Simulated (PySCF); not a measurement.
# Quadrupole couplings in SMILES [CH3][In]([CH3])([CH3])<-[PH3], C$_{3}$H$_{12}$InP

Cartesian coordinates in Å; atom numbers follow the order of the lines, from 1:
```xyz
17

In    0.0025    0.0202   -0.6525
P    -0.0026   -0.0532    2.2353
H     0.6292    0.9698    2.9932
H     0.5694   -1.1528    2.9307
H    -1.2389   -0.0380    2.9360
C     2.1782    0.0217   -0.8407
H     2.4592   -0.0170   -1.9053
H     2.6267   -0.8530   -0.3457
H     2.6176    0.9353   -0.4119
C    -1.0895    1.9044   -0.8001
H    -1.1948    2.1879   -1.8595
H    -0.5564    2.7206   -0.2890
H    -2.1012    1.8204   -0.3748
C    -1.0840   -1.8639   -0.8518
H    -2.0543   -1.8260   -0.3334
H    -0.5037   -2.7104   -0.4544
H    -1.2860   -2.0669   -1.9158
```

Calculated values (PySCF 2.14 with density-fitted X2C routines): field gradients with picture change, PBE0/pcSseg-1 (x2c-TZVPall-2c with s functions decontracted on In, pcSseg-1 with s functions decontracted on P), 2c X2C, spin–orbit coupling included (SNSO), isolated molecule, Gaussian nuclear model, structure from PBE0-D3(BJ)/def2-SVP.

Quadrupole moments (barn): 115In 0.77.

**Question.** Give Vzz, the asymmetry η and eQq/h.

**Answer.** 
```csv
nucleus,atoms,Vzz (au),η,eQq/h (MHz)
115In,In1,5.628,0.00,1018.2
```

**Question.** What do the heavy atoms' gradients become without picture change?

**Answer.** 
```json
{"atoms": "In1", "with picture change": "5.628", "without": "6.163"}
```

Vzz in au. Without picture change the untransformed operator acts on decoupled orbitals, whose amplitude near the nucleus is too large.

The PySCF run behind this (17 atoms in its input) took 7 min (wall time) on one thread of Arm Neoverse N1, with a peak memory of 1.6 GiB. The host was shared with other jobs, which can slow a run.
